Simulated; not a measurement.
The same redistribution along the group Ti, Zr, Hf.

Isolated molecules relaxed with PBE0-D4/def2-TZVP; ΔE leaves out vibrations. CBS: MP2 limit from def2 TZ/QZ plus the TZ coupled-cluster correction, frozen cores. DFT in def2-TZVPP. B3LYP here is the variant with VWN-RPA as its local correlation; programs differ in this. Elements past krypton have def2 core potentials. For Br, Hf, Ti, Zr outer-core shells are correlated without core-valence functions, which leaves a few kJ/mol of doubt a bond. Scalar relativity is left out up to krypton. Each species was taken in one conformer, which may not be the lowest.

```json
{"reaction": "`[SH][Ti]([Cl])([Cl])[Cl]` + `CCB(S)Br` → `[SH][Ti]([SH])([Cl])[Cl]` + `CCB(Cl)Br`", "CCSD(T)/CBS(def2) (kJ/mol)": "43"}
{"reaction": "`[SH][Zr]([Cl])([Cl])[Cl]` + `CCB(S)Br` → `[SH][Zr]([SH])([Cl])[Cl]` + `CCB(Cl)Br`", "CCSD(T)/CBS(def2) (kJ/mol)": "?"}
{"reaction": "`[SH][Hf]([Cl])([Cl])[Cl]` + `CCB(S)Br` → `[SH][Hf]([SH])([Cl])[Cl]` + `CCB(Cl)Br`", "CCSD(T)/CBS(def2) (kJ/mol)": "58"}
```

(1) Fill in the missing values. (Estimate.)

Largest T1 diagnostic: 0.027, for `[SH][Ti]([SH])([Cl])[Cl]`, so its coupled-cluster energy is less sure.

Answers

(1) The program gave: `[SH][Zr]([Cl])([Cl])[Cl]` + `CCB(S)Br` → `[SH][Zr]([SH])([Cl])[Cl]` + `CCB(Cl)Br`: +55.9 kJ/mol.

Wall times of runs on species here (6 to 11 atoms): PBE0-D4/def2-TZVPP single point (8 runs), 3 to 8.6 s each; CCSD(T)/def2-TZVPP single point (8 runs), 1.8 to 5.6 min each. They ran on 4 threads of various Arm Neoverse and Intel Xeon processors (where recorded). Some hosts were shared, and the program was a development build.
